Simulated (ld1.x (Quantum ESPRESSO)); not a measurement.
**Ce PAW: all-electron and pseudo phase curves**

- Element: cerium
- Generator: ld1.x (Quantum ESPRESSO) 7.5
- Type: PAW
- Functional: PBE
- Relativity: scalar-relativistic
- Frozen core: [Kr] 4d10
- Valence charge: 12
- Reference configuration: 4f0 5s2 5p6 5d2 6s2 6p0
- Partial waves: 5s (bound): rcut 1.90, rcutus 2.40 bohr; 6s (bound): rcut 1.90, rcutus 2.40 bohr; 5p (bound): rcut 3.10, rcutus 3.25 bohr; 6p (bound, empty): rcut 3.10, rcutus 3.25 bohr; 5d (bound): rcut 1.85, rcutus 2.55 bohr; 5d channel at 2.7 Ry: rcut 1.85, rcutus 2.55 bohr; 4f (bound, empty): rcut 1.40, rcutus 1.75 bohr; 4f channel at -0.25 Ry: rcut 1.40, rcutus 1.75 bohr
- Local potential: all-electron potential smoothed inside 1.40 bohr (lloc = -1)
- Core correction: Bessel-smoothed model core inside 1.55 bohr
- Augmentation charge: PSQ, inside the norm-conserving radii

The phase is arctan(r·u′/u) with u = r·R(r), unwrapped; energies in Ry, scanned from -5 to 5 Ry. A pole is an energy at which the radial function vanishes at the test radius. The pseudo phase is shifted by a multiple of π to meet the all-electron one at the reference energy, and phase errors are pseudo minus all-electron; the curves can meet again beyond the range given. Levels narrower than the energy grid can be missing from the lists of poles.

```tsv
channel	radius (bohr)	reference energy (Ry)	poles, all-electron	poles, pseudo	unbroken range about the reference energy with phases within 0.05 rad	phase error 1 Ry above the reference energy (rad)
s	3.56	-0.29	-3.21, 1.18	-3.21, 1.19	below 3.0	+0.001
p	3.56	-0.10	-1.84, 2.07	-1.84, -0.59, 0.67	-0.3 to 0.0	-0.446
d	3.56	-0.30	0.03, 3.71	0.03, 3.71	the whole range	+0.000
f	3.56	-0.84	-0.82, 2.10	-0.82, 2.11	below 3.6	+0.000
```

The ghost test of this file was not conclusive. Its overlap operator is not positive definite in a basis up to 400 Ry (lowest eigenvalue s -0.06, p -0.65), so the file is unfit for use: the generalised eigenproblem breaks down once the basis is large enough, and its test numbers describe a broken file.

Phases in the f channel:

```csv
E (Ry),all-electron,pseudo
-5.00,1.450,1.450
-4.74,1.447,1.447
-4.48,1.443,1.443
-4.22,1.440,1.440
-3.96,1.436,1.436
-3.70,1.432,1.432
-3.44,1.427,1.427
-3.18,1.422,1.422
-2.92,1.416,1.416
-2.66,1.409,1.409
-2.40,1.402,1.402
-2.14,1.393,1.393
-1.88,1.383,1.383
-1.62,1.371,1.371
-1.36,1.355,1.355
-1.10,1.332,1.332
-0.84,-1.226,-1.215
-0.58,-1.827,-1.827
-0.32,-1.871,-1.871
-0.06,-1.927,-1.927
0.20,-2.018,-2.018
0.46,-2.193,-2.193
0.72,-2.637,-2.637
0.98,-3.636,-3.635
1.24,-4.268,-4.267
1.50,-4.503,-4.503
1.76,-4.619,-4.619
2.02,-4.693,-4.692
2.28,-4.750,-4.749
2.54,-4.802,-4.801
2.80,-4.860,-4.857
3.06,-4.938,-4.932
3.32,-5.071,-5.057
3.58,-5.396,-5.345
3.84,-6.430,-6.264
4.10,-7.292,-7.224
4.36,-7.552,-7.523
4.62,-7.664,-7.646
4.88,-7.726,-7.714
```

Time and hardware: the calculation behind this took 1.3 s of wall time on one thread (processor not recorded).
